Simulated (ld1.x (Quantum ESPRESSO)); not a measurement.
PBE RRKJ dataset for iron, scalar-relativistic all-electron reference.

ld1.x (Quantum ESPRESSO) 7.5 was run on this input:

```
&input
   title='Fe', zed=26., rel=1, dft='PBE', iswitch=3,
   config='[Ar] 3d7 4s1 4p0',
   nld=3, rlderiv=3.70, eminld=-2.0, emaxld=5.0, deld=0.02
 /
 &inputp
   pseudotype=2, tm=.false., lloc=1,
   nlcc=.false.,
   file_pseudopw='Fe.UPF', file_wfcaegen='ae.wfc', file_wfcncgen='nc.wfc', file_beta='beta', file_chi='chi'
 /
3
4S  1  0   1.00   0.00  1.75  1.75  0.0
3D  3  2   7.00   0.00  1.75  1.75  0.0
4P  2  1   0.00   0.00  3.40  3.40  0.0
 &test
   configts(1)='3d7 4s1 4p0'
 /
```

Command:

```bash
ld1.x < Fe.in > Fe.out
```

Output (shortened: banner, matrices, multipoles, cross overlaps and the repeated all-electron block are left out):

```
[... start of the log left out ...]

     Etot =   -2544.960455 Ry,   -1272.480228 Ha,  -34625.950962 eV

     Ekin =    2575.357178 Ry,    1287.678589 Ha,   35039.519449 eV
     Encl =   -6093.264317 Ry,   -3046.632159 Ha,  -82903.084416 eV
     Eh   =    1084.429008 Ry,     542.214504 Ha,   14754.408296 eV
     Exc  =    -111.482324 Ry,     -55.741162 Ha,   -1516.794291 eV

     normalization and overlap integrals

     s(1S/1S) =  1.000000  <r> =   0.0585  <r2> =    0.0046  r(max) =   0.0385
     s(2S/2S) =  1.000000  <r> =   0.2669  <r2> =    0.0841  r(max) =   0.2213
     s(2P/2P) =  1.000000  <r> =   0.2355  <r2> =    0.0682  r(max) =   0.1790
     s(3S/3S) =  1.000000  <r> =   0.8143  <r2> =    0.7666  r(max) =   0.6990
     s(3P/3P) =  1.000000  <r> =   0.8648  <r2> =    0.8849  r(max) =   0.7167
     s(3D/3D) =  1.000000  <r> =   1.2744  <r2> =    2.3368  r(max) =   0.7257
     s(4S/4S) =  1.000000  <r> =   3.2052  <r2> =   12.0768  r(max) =   2.5330
     s(4P/4P) =  1.000000  <r> =   5.1768  <r2> =   32.7389  r(max) =   3.7788

     ------------------------ End of All-electron run ------------------------

     --------------------- Generating NC pseudopotential ---------------------

      Generating local pot.: lloc=1, matching radius rcloc =   3.4000
     Message from routine compute phi:
     negative determinant

      ld=   0.747069 f2ae  0.689260 faenor  0.096214
           0        1192        1191   101.18023808842840

 %%%%%%%%%%%%%%%%%%%%%%%%%%%%%%%%%%%%%%%%%%%%%%%%%%%%%%%%%%%%%%%%%%%%%%%%%%%%%%
     Error in routine compute_chi (1):
     n is too large
 %%%%%%%%%%%%%%%%%%%%%%%%%%%%%%%%%%%%%%%%%%%%%%%%%%%%%%%%%%%%%%%%%%%%%%%%%%%%%%

     stopping ...
```

The run stopped because the Bessel-function wave could not be built (negative determinant in compute_phi), and the routine for χ then failed on it.

The run took about 0.11 s on one core of a shared server CPU.
